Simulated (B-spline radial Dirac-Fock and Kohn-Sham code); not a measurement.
Z = 103 (lawrencium), transition energy 2210 keV. These are calculated numbers from a radial atomic solver; the model is a Dirac-Hartree-Slater potential of the neutral atom with a Latter tail (no hole, which puts coefficients of high multipoles low close above an edge), finite nucleus with surface currents. Subshells that would emit electrons below 1 keV are left out, and so is internal pair formation.

Task: A pure transition shows α(K) = 0.00747, L1/L2 = 2.58 and L1/L3 = 56.5. What is its multipolarity?
A. M4
B. M1
C. M2
D. M3
E. E3
F. E1
G. E4
H. E2

Result: E. For comparison, α(K), L1/L2, L1/L3 are E1 0.00128, 9.10, 32.5; E2 0.00369, 4.07, 52.1; E4 0.0123, 1.95, 51.0; M1 0.00849, 6.22, 263; M2 0.0207, 5.67, 217; M3 0.0308, 4.66, 90.4; M4 0.0425, 3.91, 40.6.
